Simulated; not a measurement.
Results of a calculation; reference values are marked as such.
Q: These are the eigenvalues of the occupied orbitals of an atom or ion with whole-number occupations (eV). Level of theory: scalar-relativistic Kohn-Sham, LDA (Slater exchange, VWN5 correlation), spin-polarised, spherical densities, finite nucleus; Fermi nuclear charge, rms radius of each element as measured or else 0.836 A^(1/3) + 0.57 fm (a radial shooting solver on a logarithmic mesh with Libxc functionals).

| orbital | eigenvalue |
|---|---|
| 1s up | -93147.08 |
| 1s down | -93147.02 |
| 2s up | -16821.51 |
| 2s down | -16821.48 |
| 2p up | -14362.65 |
| 2p down | -14362.61 |
| 3s up | -4088.823 |
| 3s down | -4088.790 |
| 3p up | -3388.459 |
| 3p down | -3388.423 |
| 3d up | -2692.924 |
| 3d down | -2692.891 |
| 4s up | -956.5942 |
| 4s down | -956.5411 |
| 4p up | -726.9902 |
| 4p down | -726.9325 |
| 4d up | -467.3067 |
| 4d down | -467.2431 |
| 4f up | -182.0253 |
| 4f down | -181.9556 |
| 5s up | -180.5134 |
| 5s down | -180.3675 |
| 5p up | -114.8416 |
| 5p down | -114.6712 |
| 5d up | -41.9709 |
| 5d down | -41.5661 |
| 6s up | -25.8691 |
| 6s down | -24.3062 |
| 6p up | -13.8772 |

Which element is it, and in what charge state? The configuration may be excited. Open shells, if any, are filled with parallel spins first.

A: Z = 84, polonium, charge +1: Po+ in [Hg] 6p3. The list shows which subshells hold electrons but not how many an open one holds; the 1s level, -3423.1 hartree, gives Z - s = 82.7 by -(Z - s)^2/2, which with screening and relativity narrows Z to a few neighbours, and the depths of the outer levels then fix element, charge and occupations together.

Timing: the calculation behind this needed 2.1 s (wall time) on one thread (processor not recorded).
